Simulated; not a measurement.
`[O]=[Mo](=[O])([Cl])[Cl]` + `C[SiH2]/C(F)=C\F` → `[O]=[Mo](=[O])([F])[Cl]` + `C[SiH2]/C(Cl)=C\F`  (redistribution)

Gas-phase electronic energies from the program, PBE0-D4/def2-TZVP geometries. CBS: MP2 limit from def2 TZ/QZ plus the TZ coupled-cluster correction, frozen cores. Double bonds are as drawn, so ΔE can hold a change between cis and trans. Functionals use def2-TZVPP. B3LYP here is the variant with VWN-RPA as its local correlation; programs differ in this. Elements past krypton have def2 core potentials. For Mo outer-core shells are correlated without core-valence functions, which leaves a few kJ/mol of doubt a bond. One conformer a species, not always the lowest.

**Question.** Is it downhill or uphill in electronic energy at CCSD(T)/CBS, and by how much? (An estimate is asked.)

**Answer.** The calculation gave: Downhill: ΔE = -6.3 kcal/mol.

**Question.** What do these levels give: ωB97X-V, ωB97M-V, PBE, r2SCAN, PBE0, B3LYP, HF/def2-TZVPP, SCS-MP2/def2-TZVPP, CCSD/def2-TZVPP, HF/def2-QZVPP, MP2/def2-QZVPP, HF/CBS(def2)? (Best estimate.)

**Answer.** Computed: ωB97X-V -7.6, ωB97M-V -7.1, PBE -6.7, r2SCAN -6.8, PBE0 -6.0, B3LYP -5.6, HF/def2-TZVPP -4.6, SCS-MP2/def2-TZVPP -5.1, CCSD/def2-TZVPP -6.1, HF/def2-QZVPP -4.7, MP2/def2-QZVPP -4.9, HF/CBS(def2) -4.7 kcal/mol.

Largest T1 diagnostic among the species: 0.024, so the coupled-cluster value is less sure than usual.

Wall-clock times of runs on species here (5 to 12 atoms): PBE0-D4/def2-TZVPP single point (4 runs), 2 to 3.6 s each on 2 to 4 threads, plus one NVIDIA H100 GPU for one of the runs; CCSD(T)/def2-TZVPP single point (4 runs), 6 s to 5.5 min each on 2 to 4 threads, plus one NVIDIA H100 GPU for one of the runs. They ran on various AMD EPYC, Arm Neoverse and Intel Xeon processors. The hosts and some GPUs were shared with other jobs. The program was a development build.
